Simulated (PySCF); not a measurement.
# NMR parameters of [W(GeH3)(CO)5]-

[W(GeH3)(CO)5]-, [C5H3GeO5W]-, point group C1.

Bonds: W1-Ge2 2.697 Å, W1-C6 2.002 Å, W1-C8 2.049 Å, W1-C10 2.049 Å, W1-C12 2.049 Å, W1-C14 2.049 Å, C6-O7 1.161 Å, C8-O9 1.153 Å, C10-O11 1.153 Å, C12-O13 1.153 Å, C14-O15 1.153 Å. Ge2 carries H3, H4, H5.

Total charge -1.

GIAO calculations in PySCF 2.14 on the PBE0-D3(BJ)/def2-SVP structure: isolated species, scalar relativity only through the core potential, equivalent atoms averaged; basis pcSseg-1 (pcSseg-2 on Ge, def2-TZVP on W).

(1) Give the isotropic shieldings (ppm) with B3LYP, PBE, PBE0.

(2) And the chemical shifts, against references computed in the same way?

(3) Which part of the shielding of Ge2 depends on the functional?

## Answers

(1) 
| atoms | environment | B3LYP | PBE | PBE0 |
| --- | --- | --- | --- | --- |
| Ge2 | germanium bonded to W, 3 H | 1598 | 1596 | 1644 |
| O9/O11/O13/O15 | oxygen bonded to C | -79.4 | -72.5 | -78.0 |
| O7 | oxygen bonded to C | -79.0 | -72.1 | -75.8 |
| C6 | carbon bonded to O, W | -52.0 | -39.7 | -46.0 |
| C8/C10/C12/C14 | carbon bonded to O, W | -49.0 | -37.3 | -43.6 |
| H3/H4/H5 | hydrogen on a germanium bonded to W | 28.46 | 28.11 | 28.28 |
| HOMO–LUMO gap (eV) | – | 4.52 | 3.21 | 4.91 |

(2) 
```
         atoms  nucleus, reference  B3LYP    PBE   PBE0
O9/O11/O13/O15            ¹⁷O, H2O  413.4  407.1  412.6
            O7            ¹⁷O, H2O  413.0  406.7  410.4
            C6            ¹³C, TMS  231.2  219.8  230.4
C8/C10/C12/C14            ¹³C, TMS  228.3  217.4  228.1
      H3/H4/H5             ¹H, TMS   2.92   3.09   2.99
```

(3) Diamagnetic: B3LYP 2755, PBE 2756, PBE0 2755 ppm; paramagnetic: B3LYP -1157, PBE -1160, PBE0 -1110 ppm. The diamagnetic part, set mainly by inner electrons, hardly moves; the paramagnetic part goes with low-lying magnetically allowed excitations and carries the spread.

W is described by an effective core potential, so it has no shielding of its own here; spin–orbit effects on the atoms bonded to it, which can be large, are absent, and the values of these neighbours are rough. Relativistic effects, spin–orbit coupling among them, are left out; they matter for Ge and for the light atoms bonded to it. Unscaled 17O shifts of doubly bonded oxygen tend to come out too high, by tens of ppm or more. Experimental scales use liquid or dissolved standards, which lie at an offset from isolated H2O (liquid H2O: subtract about 36 ppm).

Run times: 3 timed runs behind this (inputs of 15 atoms) took 90 s to 2.1 min of wall time each, on one thread of Arm Neoverse V1. The hosts were shared with other jobs, which can slow a run.
